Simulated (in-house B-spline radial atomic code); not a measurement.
The outermost shell (largest non-relativistic mean radius) with and without relativity; Dirac values are averaged over j. Computed with an all-electron radial atomic-structure program (B-spline basis): non-relativistic Hartree-Fock and Dirac-Hartree-Fock, averages of the configuration (point nuclei without relativity, finite nuclei with it).

For ions that NIST doesn't list, the configuration is carried over from the isoelectronic series.

| ion | configuration | outermost shell | radius non-relativistic (bohr) | radius Dirac (bohr) | radius change (%) | level non-relativistic (eV) | level Dirac (eV) | spin-orbit splitting (eV) |
| --- | --- | --- | --- | --- | --- | --- | --- | --- |
| S4+ | [Ne] 3s2 | 3s | 1.4871 | 1.4829 | -0.28557 | -70.804 | -70.999 | - |
| Ca4+ | [Ne] 3s2 3p4 | 3p | 1.1679 | 1.1664 | -0.13257 | -86.053 | -86.1 | 0.47026 |
| Ru4+ | [Kr] 4d4 | ? | ? | ? | ? | ? | ? | ? |
| Sn4+ | [Kr] 4d10 | 4d | 1.0591 | 1.0653 | 0.59191 | -78.275 | -77.321 | 1.1566 |
| La4+ | [Kr] 4d10 5s2 5p5 | 5p | 1.7391 | 1.7164 | -1.3106 | -62.301 | -62.886 | 2.9559 |
| Gd4+ | [Xe] 4f6 | 5p | 1.5144 | 1.4803 | -2.256 | -72.538 | -74.045 | 5.2247 |
| Yb4+ | [Xe] 4f12 | 5p | 1.3944 | 1.3498 | -3.1958 | -78.674 | -81.235 | 7.6182 |
| Au4+ | [Xe] 4f14 5d7 | 5d | 1.3608 | 1.3762 | 1.1288 | -63.734 | -62.093 | 1.9912 |
| Db4+ | [Rn] 5f14 6d1 | ? | ? | ? | ? | ? | ? | ? |
| Mt4+ | [Rn] 5f14 6d5 | 6d | 1.6627 | 1.7004 | 2.2625 | -54.164 | -51.588 | 2.6081 |
| Lv4+ | [Rn] 5f14 6d10 7s2 | ? | ? | ? | ? | ? | ? | ? |
| Ts4+ | [Rn] 5f14 6d10 7s2 7p1 | 7p | 2.5326 | 2.3336 | -7.8598 | -41.475 | -44.878 | 12.135 |

Fill in the row of Ru4+.

outermost shell: 4d; radius non-relativistic (bohr): 1.3593; radius Dirac (bohr): 1.3691; radius change (%): 0.72424; level non-relativistic (eV): -59.818; level Dirac (eV): -59.132; spin-orbit splitting (eV): 0.43529.

Fill in the row of Db4+.

outermost shell: 6d; radius non-relativistic (bohr): 1.9145; radius Dirac (bohr): 1.9684; radius change (%): 2.817; level non-relativistic (eV): -45.277; level Dirac (eV): -43.024; spin-orbit splitting (eV): 1.3767.

Fill in the row of Lv4+.

outermost shell: 7s; radius non-relativistic (bohr): 2.377; radius Dirac (bohr): 1.8628; radius change (%): -21.632; level non-relativistic (eV): -45.700; level Dirac (eV): -61.267.

Time and hardware: 24 timed runs behind this took 0.03 to 2.1 s of wall time each (median 0.44 s), on one thread (processor not recorded).
